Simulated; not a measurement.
Input:
A basis named .json is the Basis Set Exchange file of that set.

Input:
```yaml
crystal:
  periodic: [false, false, false]
  atoms:
    - {symbol: B, position_ang: [-0.33798655, 0.09072788, -0.26029403]}
    - {symbol: F, position_ang: [0.16984528, 1.06678607, 0.49152463]}
    - {symbol: H, position_ang: [-1.29656343, 0.31832136, -0.94508974]}
    - {symbol: N, position_ang: [0.12028459, -1.22942007, -0.18464519]}
    - {symbol: H, position_ang: [0.61589645, -1.76709498, -0.88464550]}
basis:
  gaussian:
    orbitals: cc-pwCVTZ.json
magnetization: {spin_polarized: true, initial_magnetization: 1}
correlation: {method: ccsd_t, electrons: outside_noble_gas}
```

Q: Predict the final energy.

A: -180.41253 Eh (CCSD(T)/cc-pwCVTZ).

It need not be the lowest isomer of its formula.
